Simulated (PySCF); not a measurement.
Ga(Cl)2(OH)(OH2) (Cl2GaH3O2), SMILES O.[Cl][Ga]([OH])[Cl] (of its parts, which are bonded in the computed structure), neutral, multiplicity 1. Atoms are numbered in the order given.

```xyz
8

Ga    -0.1198     0.1410    -0.1004
Cl     1.5973     0.0456    -1.4044
Cl     0.2152     0.2237     2.0456
O     -1.6781     0.8058    -0.7290
H     -1.6079     1.5158    -1.3784
O     -1.1064    -1.6952    -0.1159
H     -1.9629    -1.3587    -0.4463
H     -1.2514    -1.9921     0.7981
```

The structure is a stationary point at B3LYP-D3(BJ)/def2-SVP. The structure was generated by enumeration; whether it is a known compound was not checked. Other conformers were not sampled.

Calculation: PBE/def2-TZVP (PySCF).

The molecule is in vacuum.

```yaml
total_energy: -2996.94611 hartree
highest_occupied_level: -7.18 eV
lowest_empty_level: -1.83 eV
orbital_gap: 5.35 eV
dipole_moment: 3.49 D
quadrupole, principal values (traceless, Buckingham form, about the centre of nuclear charge): -11.71, -1.20, 12.91 D·Å
mean_static_polarisability: 62.3 bohr³ (9.24 Å³)
polarisability_principal_values: 52.2, 62.6, 72.2 bohr³
```
